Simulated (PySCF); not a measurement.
Ranking problems on computed properties.

All species are isolated and taken at one optimised geometry, non-relativistic unless stated; the electronic structure was computed with PySCF and density fitting.

Dipoles, sizes and rotational constants follow the conformer. The torsions of the flexible species, by atom-mapped SMILES:
- `[SiH3:1][CH2:2][C@@H:3]([SiH3:4])[CH2:5][SiH2:6][SiH3:7]`: Si1–C2–C3–Si4 -69°, C2–C3–C5–Si6 61°, C3–C5–Si6–Si7 44°
- `[CH2:1]=[CH:2][CH2:3][NH:4][N:5]([CH3:6])[CH2:7][CH3:8]`: C1–C2–C3–N4 -130°, C2–C3–N4–N5 -179°, C3–N4–N5–C6 -146°, N4–N5–C7–C8 -165°
- `[CH3:1][SiH2:2][C@H:3]([SiH3:4])[SiH2:5][CH2:6][SiH3:7]`: C1–Si2–C3–Si4 66°, Si2–C3–Si5–C6 -56°, C3–Si5–C6–Si7 -55°
- `[CH3:1][CH2:2]/[CH:3]=[N:4]\[NH:5][CH:6]([CH3:7])[CH3:8]`: C1–C2–C3–N4 -84°, C3–N4–N5–C6 -159°, N4–N5–C6–C7 -51°
- `[CH3:1][CH2:2][c:3]1[o:4][c:5]([C:6]([CH3:7])=[O:8])[c:9]([Cl:10])[p:11]1`: C1–C2–C3–O4 176°, O4–C5–C6–C7 0°
- `[CH3:1][CH2:2][N:3]([CH3:4])[NH:5][CH:6]1[CH2:7][CH2:8]1`: C1–C2–N3–C4 -74°, C2–N3–N5–C6 -153°, N3–N5–C6–C7 -170°
- `[CH3:1][C:2]([CH3:3])([CH3:4])[CH2:5][CH2:6][F:7]`: C1–C2–C5–C6 -61°, C2–C5–C6–F7 180°
- `[CH3:1][CH:2]([CH3:3])[c:4]1[cH:5][p:6][c:7]([Cl:8])[s:9]1`: C1–C2–C4–C5 116°

The conformers of `C/C=C(\CN)CCN` aren't listed.

Task: Rank by dipole moment, highest first (PBE0/pcSseg-1 at GFN2-xTB geometries).
A. `C[SiH2][C@H]([SiH3])[SiH2]C[SiH3]`
B. `C([SiH3])[C@H](C[SiH2][SiH3])[SiH3]`
C. `C=CCNN(C)CC`
D. `CC/C=N\NC(C)C`

Result: D (1.81 D), C (1.32 D), A (0.74 D), B (0.26 D).

Task: Rank by smallest rotational constant, lowest first (GFN2-xTB).
A. `CCC1=PC(Cl)=C(C(C)=O)O1`
B. `N(C)(NC1CC1)CC`
C. `CC(C)(C)CCF`
D. `C=CCNN(C)CC`

Result: A (0.421 GHz), D (0.787 GHz), B (0.913 GHz), C (1.368 GHz).

Task: Rank by HOMO energy, lowest first (PBE0/pcSseg-1 at GFN2-xTB geometries).
A. `CC(C)c1cpc(Cl)s1`
B. `C/C=C(\CN)CCN`
C. `[SiH2](C[SiH3])[C@H]([SiH2]C)[SiH3]`
D. `N(C1CC1)N(CC)C`
E. `C([SiH2][SiH3])[C@@H](C[SiH3])[SiH3]`
F. `CC(C)(C)CCF`

Result: F (-8.77 eV), C (-8.41 eV), E (-7.80 eV), A (-6.66 eV), B (-6.42 eV), D (-6.13 eV).

Task: Rank by HOMO–LUMO gap, highest first (PBE0/pcSseg-1 at GFN2-xTB geometries).
A. `C[SiH2][C@H]([SiH3])[SiH2]C[SiH3]`
B. `C=CCNN(C)CC`
C. `C/C=C(\CN)CCN`
D. `CC(C)C1=CP=C(Cl)S1`

Result: A (8.66 eV), B (6.82 eV), C (6.70 eV), D (5.08 eV).

Task: By how much do the two ends of that ranking differ?

Result: By 3.58 eV, between `C[SiH2][C@H]([SiH3])[SiH2]C[SiH3]` and `CC(C)c1cpc(Cl)s1`.

Run times: 9 timed runs behind this (PBE0/pcSseg-1 NMR shielding; inputs of 17 to 23 atoms) took 31 s to 2.9 min of wall time each (median 43 s), on one thread of various Arm Neoverse processors (where recorded). Some hosts were shared with other jobs, which can slow a run.
